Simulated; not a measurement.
Program: an electronic-structure code.

Input file:

```yaml
crystal:
  lattice:
    - [11.16, 0.0, 0.0]
    - [0.0, 7.891312, 0.0]
    - [0.0, 0.0, 18.918484]
  atoms:
    - { symbol: Ca, position: [0.25, 0.25, 0.0528584] }
    - { symbol: Ca, position: [0.75, 0.25, 0.0528584] }
    - { symbol: Ca, position: [0.25, 0.75, 0.0528584] }
    - { symbol: Ca, position: [0.75, 0.75, 0.0528584] }
    - { symbol: Ca, position: [0.02703362, -0.00251056, 0.15619135] }
    - { symbol: Ca, position: [0.49017998, -0.00968047, 0.15689625] }
    - { symbol: Ca, position: [0.03023571, 0.49704448, 0.14078047] }
    - { symbol: Ca, position: [0.49275685, 0.49964577, 0.13555438] }
    - { symbol: Ca, position: [0.22278193, 0.27723607, 0.26154158] }
    - { symbol: Ca, position: [0.79356471, 0.2200108, 0.23945337] }
    - { symbol: Ca, position: [0.28790448, 0.75182144, 0.26072987] }
    - { symbol: Ca, position: [0.76960771, 0.73158832, 0.25097113] }
    - { symbol: Ca, position: [-0.06219758, -0.00530314, 0.3834494] }
    - { symbol: Ca, position: [0.60745112, -0.08523785, 0.34922592] }
    - { symbol: Ca, position: [-0.06263955, 0.49308892, 0.38914088] }
    - { symbol: Ca, position: [0.56443963, 0.39820206, 0.35602666] }
    - { symbol: C, position: [0.77778738, 0.69645543, 0.37819535] }
    - { symbol: O, position: [0.81223499, 0.6554534, 0.44262778] }
basis:
  ecutwfc: 420.0
kpoints:
  mp_grid: { grid: [1, 2, 1] }
hamiltonian:
  xc: pbe
scf:
  occupations: { method: fermi_dirac, width: 0.1 }
  lower_state_search: "off"
  max_iter: 100
md:
  timestep: 1
  n_steps: 25
  ensemble: nvt_langevin
  temperature: 1050.0
  initial_velocities: maxwell_boltzmann
  seed: 93317
  constraints: [{ sites: [0, 1, 2, 3] }]
  pressure: 1.0
```

Launched with:

```bash
$ dft run input.yaml --threads 2 --pin off --max-ram 5120MiB --backend cpu --events-out ev --progress --plain --runs-dir out
```

Q: Does this input run?

A: The input was rejected before any iteration.

```
Error: invalid value for `md.pressure`: only applies to ensemble: npt_langevin — drop it or switch ensemble
```

Time and hardware: the PBE dynamics run behind this (18 atoms in its input) lasted 0.03 s of wall time on 2 threads of Arm Neoverse V1. The host was shared, so the time is rough. The program was a development build.
